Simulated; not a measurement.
Calculated with an electronic-structure code (gas phase, PBE0-D4/def2-TZVP geometries, no zero-point term in ΔE). CBS: MP2 limit from def2 TZ/QZ plus the TZ coupled-cluster correction, frozen cores. This one scheme is used for every species. Functionals use def2-TZVPP. B3LYP here is the variant with VWN-RPA as its local correlation; programs differ in this. Each species was taken in one conformer, which may not be the lowest.

Consider the hydrogenolysis of a C–C bond: `C/C=N\[SiH2]Cl` + H₂ → `C=N[SiH2]Cl` + CH₄.

```tsv
level	ΔE (kcal/mol)	difference from CCSD(T)/CBS
PBE-D4	-9.4	2.2
PBE0-D4	-10.4	1.2
B3LYP-D4	-10.9	0.7
ωB97M-V	-11.5	0.1
r2SCAN	-10.6	1.0
MP2/def2-TZVPP	-11.1	0.5
MP2/def2-QZVPP	-10.8	0.8
SCS-MP2/def2-QZVPP	-12.0	-0.4
HF/CBS(def2)	-16.1	-4.5
CCSD/CBS(def2)	-12.5	-0.9
CCSD(T)/CBS	-11.6	0
```

Largest T1 diagnostic among the species: 0.012.

The D4 term adds +2.1 kcal/mol with B3LYP and +1.2 kcal/mol with PBE0; it sums over pairs of atoms, weighted by their polarisabilities, and B3LYP, whose exchange is more repulsive, gets the larger term. In def2-TZVPP, CCSD(T) changes the Hartree–Fock value by +4.0 kcal/mol (the triples alone add +1.0 kcal/mol) and MP2 changes it by +5.1 kcal/mol. From PBE to PBE0 (25 % exact exchange), in def2-TZVPP and without D4, ΔE moves by −0.9 kcal/mol.

CCSD(T)/CBS has its own doubt, a few kJ/mol and more with outer-core shells, so smaller differences from it don't rank the levels.

Wall-clock times of runs on species here (2 to 11 atoms): B97M-V/def2-TZVPP single point (3 runs), 0.15 to 12 s each on 2 threads; CCSD(T)/def2-TZVPP single point (4 runs), 0.1 s to 2.1 min each on 2 to 4 threads. They ran on Arm Neoverse V1 or Arm Neoverse V2 (where recorded). Some hosts were shared, so the times are rough. The program was a development build.
